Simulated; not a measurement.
Values are calculated unless marked as measured or tabulated.
Lu4+, 67 electrons, occupied as [Xe] 4f12 6s1 (not the ground configuration).

Level of theory: non-relativistic Kohn-Sham, PBE, spin-polarised, spherical densities, point nucleus; open shells are filled with parallel spins first (spin-orbit coupling, left out, can overturn this in heavy ions); relativity is left out, which matters for an element this heavy (a radial shooting solver on a logarithmic mesh with Libxc functionals).

Energy parts (eV):
part                      energy
total                 -376902.85
kinetic                376803.62
electron-nucleus      -893390.01
Hartree                147409.51
exchange-correlation    -7725.98

Orbitals (lengths in bohr, moments of r in powers of bohr; r(max) is where P^2 peaks; r(90%) holds 90 % of the orbital's charge):
| orbital | occ. | eigenvalue (eV) | <r^4> | <r^2> | r(90%) | r(max) |
|---|---|---|---|---|---|---|
| 1s up | 1 | -58529.26 | 9.347e-07 | 0.0006088 | 0.0379 | 0.01416 |
| 1s down | 1 | -58529.24 | 9.347e-07 | 0.0006088 | 0.0379 | 0.01416 |
| 2s up | 1 | -9578.707 | 0.0001539 | 0.009572 | 0.139 | 0.07725 |
| 2s down | 1 | -9578.640 | 0.0001539 | 0.009572 | 0.139 | 0.07725 |
| 2p up | 3 | -9165.205 | 0.00009723 | 0.007089 | 0.124 | 0.06002 |
| 2p down | 3 | -9165.161 | 0.00009723 | 0.007089 | 0.124 | 0.06002 |
| 3s up | 1 | -2204.379 | 0.005467 | 0.06054 | 0.336 | 0.2130 |
| 3s down | 1 | -2203.015 | 0.005461 | 0.06051 | 0.336 | 0.2130 |
| 3p up | 3 | -2014.894 | 0.004913 | 0.05617 | 0.328 | 0.2010 |
| 3p down | 3 | -2013.658 | 0.004907 | 0.05614 | 0.328 | 0.2010 |
| 3d up | 5 | -1661.725 | 0.003395 | 0.04400 | 0.300 | 0.1591 |
| 3d down | 5 | -1660.843 | 0.003389 | 0.04396 | 0.300 | 0.1590 |
| 4s up | 1 | -477.3159 | 0.1298 | 0.2993 | 0.739 | 0.4809 |
| 4s down | 1 | -475.2456 | 0.1300 | 0.2995 | 0.739 | 0.4809 |
| 4p up | 3 | -399.6009 | 0.1448 | 0.3119 | 0.760 | 0.4828 |
| 4p down | 3 | -397.5407 | 0.1451 | 0.3122 | 0.761 | 0.4828 |
| 4d up | 5 | -258.8613 | 0.1898 | 0.3434 | 0.815 | 0.4815 |
| 4d down | 5 | -256.8144 | 0.1907 | 0.3440 | 0.816 | 0.4816 |
| 4f up | 7 | -78.3985 | 0.5652 | 0.5010 | 1.05 | 0.4535 |
| 4f down | 5 | -76.4280 | 0.5840 | 0.5078 | 1.06 | 0.4543 |
| 5s up | 1 | -102.9284 | 3.885 | 1.639 | 1.73 | 1.102 |
| 5s down | 1 | -102.0816 | 3.903 | 1.645 | 1.73 | 1.105 |
| 5p up | 3 | -80.1086 | 5.758 | 1.970 | 1.91 | 1.183 |
| 5p down | 3 | -79.3369 | 5.755 | 1.973 | 1.91 | 1.187 |
| 6s up | 1 | -35.9678 | 89.37 | 8.037 | 3.78 | 2.534 |
| 6s down | 0 | -34.5963 | 85.44 | 7.862 | 3.73 | 2.520 |

The highest occupied level is 6s up at -35.968 eV. Spin moment in Bohr magnetons: 3. Virial ratio -V/T = 2.00026. The electron density at the nucleus is 2.559e+05 e/bohr^3. The density falls to 0.001 e/bohr^3 at r = 3.78 bohr.

Cost: the run behind this took 0.16 s of wall time on one thread (processor not recorded).
